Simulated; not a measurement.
BFH4O (SMILES BF.O) moved off its minimum; all values from the program, cores frozen in correlated methods.
(charge 0, multiplicity 1)
```xyz
7

B     -0.70027     0.24148     0.19906
H     -0.90771     0.39392     1.28825
H     -1.51884    -0.18925    -0.57485
F      0.17725     1.16610    -0.38290
O      0.32708    -1.15683     0.20736
H      1.08845    -0.97233     0.76571
H      0.66105    -1.39765    -0.64361
```

| level | largest force (eV/Å) | on atom | rms difference from CCSD(T)/cc-pVTZ (eV/Å) | dipole (D) |
|---|---|---|---|---|
| HF/def2-TZVPP | 3.54 | B1 | 0.498 | 4.13 |
| PBE/def2-TZVPP | 3.15 | B1 | 0.226 | 4.08 |
| r2SCAN/def2-TZVPP | 3.25 | B1 | 0.048 | 4.13 |
| B3LYP/def2-TZVPP | 3.11 | B1 | 0.091 | 4.09 |
| wB97M-V/def2-TZVPP | 3.11 | B1 | 0.093 | 4.11 |
| MP2/cc-pVTZ | 3.30 | B1 | 0.037 | 4.10 |
| CCSD(T)/cc-pVTZ | 3.34 | B1 | 0.000 | 4.09 |

The differences count from one level among others, with limits of its own. Forces at CCSD(T)/cc-pVTZ (eV/Å):

```csv
atom,Fx,Fy,Fz
B1,1.082,-0.060,-3.158
H2,-0.459,0.208,2.161
H3,-0.196,0.188,0.226
F4,-0.474,-0.178,0.363
O5,-0.373,-0.109,1.377
H6,0.149,0.005,-0.001
H7,0.272,-0.054,-0.969
```
